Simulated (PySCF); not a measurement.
C4H7F3O2.
Z-matrix (Å and degrees, PBE0-D3(BJ)/def2-SVP geometry), rows numbered from 1:
```
C 
O   1  1.4159
C   2  1.3478  1  116.74
C   3  1.5050  2  109.73  1  -179.14
F   3  1.3845  2  110.07  1    61.02
O   3  1.4051  2  108.10  1   -54.78
C   6  1.3590  3  119.03  2   170.27
F   7  1.3325  6  107.31  3  -154.44
F   7  1.3497  6  110.37  3    88.67
H   1  1.0965  2  106.18  3  -176.74
H   1  1.0999  2  111.17  3    64.09
H   1  1.1007  2  110.98  3   -57.98
H   4  1.0970  3  108.86  2   -56.31
H   4  1.0969  3  109.11  2    63.19
H   4  1.0967  3  110.54  2  -176.78
H   7  1.1023  6  112.84  3   -33.07
```

Computed with PySCF at CAM-B3LYP/def2-SVPD, non-relativistic, on one gas-phase PBE0-D3(BJ)/def2-SVP geometry that isn't relaxed in the solvent. The solvent is an IEF-PCM continuum (cavity from Bondi-type radii × 1.2). Only the electrostatic response of the medium enters.

Gas phase at CAM-B3LYP/def2-SVPD: HOMO -10.46 eV, LUMO 1.25 eV, dipole 1.63 D.

Q: What does the continuum do to the energy, the frontier levels and the dipole at CAM-B3LYP/def2-SVPD in methanol and water?

A: 
| solvent | ε | E(solvent) − E(gas) (kcal/mol) | polarisation term (kcal/mol) | distortion of the solute (kcal/mol) | HOMO (eV) | LUMO (eV) | dipole (D) |
| --- | --- | --- | --- | --- | --- | --- | --- |
| methanol | 32.61 | -4.84 | -5.40 | 0.56 | -10.35 | 1.37 | 1.91 |
| water | 78.36 | -4.99 | -5.59 | 0.60 | -10.35 | 1.37 | 1.92 |

The first energy column is the sum of the next two and covers electrostatics alone. From methanol to water the lowering changes by a factor 1.03, Onsager's factor (ε − 1)/(2ε + 1) by 1.03 and ε itself by 2.4.

Q: Which radius a makes the point-dipole formula ΔE = −[(ε − 1)/(2ε + 1)]·μ²/a³ give the value in water, with the gas-phase dipole?

A: μ = 0.640 au and |ΔE| = 0.00795 Eh give a = 1.55 Å; the farthest nucleus lies 3.27 Å from the centroid of the nuclei, so such a sphere wouldn't even hold the nuclei. The formula assumes a rigid point dipole at the centre of a sphere.

Q: How does the static polarisability (CAM-B3LYP/def2-SVPD, frozen core, with the continuum's full static response) change?

A: 
| medium | isotropic (au) | principal values (au) | ⟨r²⟩ of the electrons (bohr²) |
| --- | --- | --- | --- |
| gas | 61.1 | 53.9, 62.2, 67.4 | 1209.8 |
| methanol | 77.0 | 71.5, 77.5, 82.0 | 1209.4 |
| water | 77.6 | 72.3, 78.1, 82.5 | 1209.4 |

The isotropic value in water is 1.27 times the gas-phase one; no cavity-field correction is applied. ⟨r²⟩ is taken about the centre of nuclear charge.

Timing: 3 timed runs behind this (TDDFT CAM-B3LYP/def2-SVPD; inputs of 16 atoms) took 65 to 80 s of wall time each, on one thread of Intel Xeon Platinum 8488C. The hosts were shared with other jobs, which can slow a run.
